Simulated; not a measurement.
Spin states of [ZrO]+, started linear. Each multiplicity (2, 4) was relaxed separately, from its own PBE0/def2-TZVP with def2 ECPs geometry; that of the doublet:

```xyz
2

Zr    -0.0087    -0.0014    -0.8421
O      0.0087     0.0014     0.8421
```

Charge 1. Energies are electronic, without zero-point terms. Only these multiplicities were tried. The multiplicity alone is fixed; the spatial state is the one that the search reached.

Results with frozen-core CCSD(T)/def2-TZVP with def2 ECPs (unrestricted):

```
state    ΔE (kcal/mol)  <S²> of the reference  point group     bonding                  Hessian
-------  -------------  ---------------------  -----------  ----------  -----------------------
doublet            0.0                   0.78          C∞v  same bonds                  minimum
quartet           79.1                   3.76          C∞v  same bonds  not tested (no Hessian)
```

- doublet: Distances (Å): Zr1–O2 1.710.
- quartet: Bond lengths (Å): Zr1–O2 1.929.

Frozen orbitals beyond the core potentials: 1. Spin–orbit coupling is left out, which matters for heavy atoms.
